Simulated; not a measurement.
A set of 12 reactions (isomerisation), with CCSD(T)/CBS values in kJ/mol:

| reaction | ΔE |
| --- | --- |
| `CS[CH2][GeH3]` → `[CH3][GeH2][CH2]S` | -38.1 |
| `CC(N)O[SiH3]` → `CN([SiH3])CO` | 90.8 |
| `B[SiH](C)OC` → `BOC[SiH2]C` | -70.4 |
| `CCC[SiH3]` → `CC[SiH2]C` | -40.1 |
| `CB[SiH2][SiH2]F` → `BC(F)([SiH3])[SiH3]` | 209.5 |
| `[SiH3][SiH]1COC1` → `C[SiH2]C(=O)[SiH3]` | -71.7 |
| `CB[SiH2][SiH2]F` → `BC([SiH3])[SiH2]F` | -56.1 |
| `CC[SiH](N)F` → `C[SiH](F)CN` | 107.9 |
| `C[SiH](N)CO` → `CC(O)N[SiH3]` | 61.3 |
| `C[Se][InH][F]` → `[CH3][In]([F])[SeH]` | -42.5 |
| `C/C=C(\F)C(F)F` → `C/C=C/C(F)(F)F` | -57.8 |
| `[OH][Ge]1([SH])[CH2][O]1` → `[OH][GeH]1[O]C[S]1` | -101.5 |

Isolated molecules relaxed with PBE0-D4/def2-TZVP; ΔE leaves out vibrations. CCSD(T)/CBS adds triple-zeta CCSD(T) − MP2 to the extrapolated MP2 energy (def2 sets, frozen cores). Double bonds are as drawn, so ΔE can hold a change between cis and trans. Functionals use def2-TZVPP. B3LYP here is the variant with VWN-RPA as its local correlation; programs differ in this. Elements past krypton have def2 core potentials. For Ge, In, Se outer-core shells are correlated without core-valence functions, which leaves a few kJ/mol of doubt a bond. Scalar relativity is left out up to krypton. One conformer a species, not always the lowest.

(1) Give the mean, mean absolute and largest difference (level minus CCSD(T)/CBS, kJ/mol) for: B3LYP-D4, ωB97X-V, PBE, r2SCAN, PBE0, B3LYP, MP2/def2-TZVPP, CCSD/def2-TZVPP, CCSD(T)/def2-TZVPP, HF/def2-QZVPP, MP2/def2-QZVPP, SCS-MP2/def2-QZVPP, HF/CBS(def2), CCSD/CBS(def2). (An estimate is asked.)

The largest T1 diagnostic in the set is 0.015, for `C[SiH2]C(=O)[SiH3]` (customary mark 0.02).

CCSD(T)/CBS is a level of theory with its own doubt, and the functionals carry their triple-zeta basis error, so these figures describe this set and don't rank the functionals.

Answers

(1) Computed: 
```csv
level,mean,mean absolute,largest
B3LYP-D4,-0.2,4.7,10.8
ωB97X-V,-0.4,4.3,-8.9
PBE,3.6,7.9,30.5
r2SCAN,1.7,3.0,12.5
PBE0,2.9,5.8,20.6
B3LYP,0.9,4.5,17.7
MP2/def2-TZVPP,-3.0,3.5,-14.5
CCSD/def2-TZVPP,-1.2,1.9,-5.2
CCSD(T)/def2-TZVPP,-1.6,1.9,-4.1
HF/def2-QZVPP,-2.8,9.2,-23.1
MP2/def2-QZVPP,-2.0,3.0,-14.8
SCS-MP2/def2-QZVPP,-2.1,2.8,-11.3
HF/CBS(def2),-2.8,9.2,-23.0
CCSD/CBS(def2),0.4,1.3,3.4
```

Wall times of runs on species here (8 to 14 atoms): PBE0-D4/def2-TZVPP single point (23 runs), 1.9 to 4.1 s each; B3LYP-D4/def2-TZVPP single point (23 runs), 3.1 to 7.5 s each; wB97X-V/def2-TZVPP single point (23 runs), 4.1 to 11 s each; PBE0-D4/def2-TZVP relaxation (23 runs), 13 s to 2.2 min each; PBE0-D4/def2-TZVP vibrational analysis (18 runs), 1.7 to 4.1 min each; CCSD(T)/def2-TZVPP single point (23 runs), 76 s to 9.1 min each. They ran on 4 threads of various AMD EPYC, Arm Neoverse and Intel Xeon processors (where recorded). Some hosts were shared with other jobs. The program was a development build.
